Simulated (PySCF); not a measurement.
**Computed vibrations of [Pr(CN)2]+**

[Pr(CN)2]+ (singlet in the valence; each metal's 4f electrons, 2 of them, lie in its core potential, out of spins and levels). PySCF 2.14.0, RKS PBE0, Pr lcecp-1-SVP with ECP48, C def2-SVP, N def2-SVP; non-relativistic Hamiltonian with scalar-relativistic core potentials where named; density fitting; no spin-orbit coupling. Central differences of gradients.

```xyz
5

Pr    0.0000    0.0000   -0.4397
C     1.9395    0.0000    0.8721
N     2.9464    0.0000    1.4650
C    -1.9395    0.0000    0.8721
N    -2.9464    0.0000    1.4650
```

Run from Python with OMP_NUM_THREADS=2. Where DIIS fails, smearing, a level shift and second-order steps follow.
It took 31 s on 2 threads of Intel(R) Xeon(R) Platinum 8375C CPU @ 2.90GHz (Ice Lake), with other jobs on the host.

**Question.** What are the harmonic wavenumbers and infrared intensities?

**Answer.** Modes are labelled in C2v; negative numbers are unstable modes, those under 60 cm⁻¹ near the noise; a finer grid moves soft modes by up to 10 cm⁻¹.
```tsv
cm⁻¹	km/mol	symmetry
44	9.5	a1
113	8.2	b1
114	0.0	a2
130	3.0	b2
196	2.9	a1
397	44.2	a1
401	150.5	b2
2264	348.2	b2
2270	91.3	a1
```

**Question.** Is this a minimum?

**Answer.** Yes, within the noise of the softest modes. Ideal gas at 298.15 K and 1 bar: S = 372.7 J/(mol K), Cp = 85.9 J/(mol K), H − H(0 K) = 20.8 kJ/mol (rigid rotor, harmonic modes, spin degeneracy alone, that of the 4f electrons in the core included; the modes under 60 cm⁻¹ make these uncertain).

An lcecp potential fixes the number of 4f electrons, so in runs with it no electron can move into or out of that shell.
